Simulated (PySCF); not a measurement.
```xyz
3
charge 0 multiplicity 7, angstrom
Cf    0.0000    0.0000   -0.0094
H     1.5675    0.0000    1.1648
H    -1.5675    0.0000    1.1648
```

Computed with UPBE0 in PySCF with Cf Stuttgart RSC 1997 with ECP60, H def2-TZVP; scalar-relativistic core potentials, no spin–orbit coupling; density-fitted integrals.

This geometry of CfH₂ is a stationary point at this level.

(1) What is the point group?

(2) Is it a minimum?

(3) List the harmonic modes with their infrared intensities.

(4) Give the ideal-gas entropy at 298.15 K and 1 bar by parts.

Results:

(1) C2v.

(2) Yes: all harmonic wavenumbers are real.

(3) 
```csv
symmetry,ω (cm⁻¹),IR (km/mol),type
a1,425,54.1,bend
b2,1441,699,stretch
a1,1509,259,stretch
```

(4) translation 177.9, rotation 62.1, vibration 3.8, spin 16.2; total 259.9 J/(mol K).

Other isomers or separated fragments may lie lower. Open d and f shells are described by one determinant, and the ground state may have another occupation or spin. The pruned grid is coarse for the open f shell: energies are uncertain by about 2 kJ/mol and soft modes are noisy. At this level a quintet minimum of C2v symmetry lies 71 kJ/mol below this structure. No spin–orbit coupling is included, which matters more the heavier the element.

Run times: of two timed runs behind this (inputs of 3 atoms), the shorter took 32 s of wall time and the longer 2.2 min, on 4 threads (processor not recorded).
